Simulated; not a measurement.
A set of 12 reactions (group exchange), with CCSD(T)/CBS values in kJ/mol:

```csv
reaction,ΔE
`BOCC` + `N[SiH3]` → `B[SiH2]N` + `CCO`,176.7
`[OH][Al]([OH])[SeH]` + CH₄ → `[CH3][Al]([OH])[OH]` + H₂Se,118.1
`C[C](=O)[InH2]` + `CO[SiH2]CF` → `CO[SiH2][CH](F)[InH2]` + `CC=O`,-34.1
`C=CCS` + `CC` → `C=CCC` + CH₃SH,0.3
`[SH][Cd][Cl]` + CH₄ → `[CH3][Cd][Cl]` + H₂S,104.2
`C[O][GeH]([CH3])[SeH]` + `F[SiH]1CO1` → `F[Si]1([SeH])CO1` + `C[O][GeH2][CH3]`,5.8
`B[SiH2][InH2]` + `NC(O)O` → `N[SiH2][InH2]` + `BC(O)O`,-42.6
`[AlH2][O][SiH3]` + `C=CC(O)=S` → `O[SiH2][O][AlH2]` + `C=CC=S`,-126.7
`[CH3][Al]([F])[BH]O` + `C/N=C(\C)O` → `C/N=C(\C)BO` + `[CH3][Al]([OH])[F]`,-203.0
`C=C[CH2][SnH3]` + `[OH][AlH][SiH3]` → `[OH][Al]([SiH3])[SnH3]` + `C=CC`,-65.2
`B[NH][AlH][O]C` + BH₃ → `[BH2][AlH][O]C` + `BN`,102.7
`CCCC1CCCCC1` + `BC[SiH3]` → `BC[SiH2]CC` + `CC1CCCCC1`,-41.2
```

Gas-phase electronic energies from the program, PBE0-D4/def2-TZVP geometries. CCSD(T)/CBS adds triple-zeta CCSD(T) − MP2 to the extrapolated MP2 energy (def2 sets, frozen cores). This one scheme is used for every species. Double bonds are as drawn, so ΔE can hold a change between cis and trans. DFT in def2-TZVPP. B3LYP here is the variant with VWN-RPA as its local correlation; programs differ in this. Elements past krypton have def2 core potentials. For Cd, Ge, In, Se, Sn outer-core shells are correlated without core-valence functions, which leaves a few kJ/mol of doubt a bond. Scalar relativity is left out up to krypton. One conformer a species, not always the lowest. Close contacts that the SMILES don't draw, and that count in the energies: In···O 2.47 Å in `CO[SiH2][CH](F)[InH2]`; O···B 1.66 Å in `BC(O)O`.

Q: Give the mean, mean absolute and largest difference (level minus CCSD(T)/CBS, kJ/mol) for: r2SCAN-D4, PBE0-D4, ωB97X-V, ωB97M-V, B2PLYP, r2SCAN, B3LYP, SCS-MP2/def2-TZVPP, CCSD/def2-TZVPP, CCSD(T)/def2-TZVPP, HF/def2-QZVPP, SCS-MP2/def2-QZVPP, HF/CBS(def2), MP2/CBS(def2). (Estimate.)

A: Computed: 
```csv
level,mean,mean absolute,largest
r2SCAN-D4,2.4,4.5,16.6
PBE0-D4,2.4,7.3,22.9
ωB97X-V,1.5,5.6,18.0
ωB97M-V,0.9,4.2,12.8
B2PLYP,0.7,4.6,13.9
r2SCAN,2.2,4.7,16.3
B3LYP,0.3,7.5,20.8
SCS-MP2/def2-TZVPP,0.7,4.7,-9.9
CCSD/def2-TZVPP,-0.3,2.6,6.7
CCSD(T)/def2-TZVPP,0.7,2.7,-8.7
HF/def2-QZVPP,1.2,8.4,-25.9
SCS-MP2/def2-QZVPP,0.2,4.2,-11.0
HF/CBS(def2),1.2,8.4,-26.0
MP2/CBS(def2),0.4,4.4,-11.0
```

The largest T1 diagnostic in the set is 0.018, for `C=CC(O)=S` (customary mark 0.02).

CCSD(T)/CBS is a level of theory with its own doubt, and the functionals carry their triple-zeta basis error, so these figures describe this set and don't rank the functionals.

Wall-clock times of runs on species here (3 to 27 atoms): PBE0-D4/def2-TZVPP single point (47 runs), 0.25 to 15 s each on 2 to 4 threads, plus one NVIDIA H100 GPU for 4 of the runs; B97M-V/def2-TZVPP single point (40 runs), 0.55 to 23 s each on 2 to 4 threads, plus one NVIDIA H100 GPU for 2 of the runs; MP2/def2-QZVPP single point (38 runs), 3.8 to 54 s each on 2 to 4 threads, plus one NVIDIA H100 GPU for 4 of the runs; PBE0-D4/def2-TZVP vibrational analysis (39 runs), 1.7 s to 13 min each on 2 to 4 threads, plus one NVIDIA H100 GPU for one of the runs. They ran on various AMD EPYC, Arm Neoverse and Intel Xeon processors (where recorded). Some hosts and some GPUs were shared, so the times are rough. The program was a development build.
